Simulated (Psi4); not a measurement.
H₄Al₂F₂, singlet, at a GFN2-xTB geometry (such geometries of metal compounds can be far from the true shape).

Input for Psi4:
```
memory 2 GB

molecule mol {
0 1
Al    1.401670   -0.001643   -0.008361
Al   -1.401670    0.001643    0.008361
F     0.001292    1.171612   -0.013612
H     2.061320    0.013645    1.370045
H     2.044792   -0.018457   -1.394538
F    -0.001292   -1.171612    0.013612
H    -2.044792    0.018457    1.394538
H    -2.061320   -0.013645   -1.370045
}

set {
  basis 3-21g
  reference rks
}

energy('cam-b3lyp')
print_variables()
```

### Question
Give the dipole moment at the level CAM-B3LYP/3-21G (Psi4 1.11).

### Answer
0.00 D

### Question
What is the computed total energy (CAM-B3LYP/3-21G)?

### Answer
-683.3110 Eh

### Question
What number of basis functions does CAM-B3LYP/3-21G give?

### Answer
52

### Question
Estimate the nuclear repulsion energy that CAM-B3LYP/3-21G returns for this input.

### Answer
225.9203 Eh
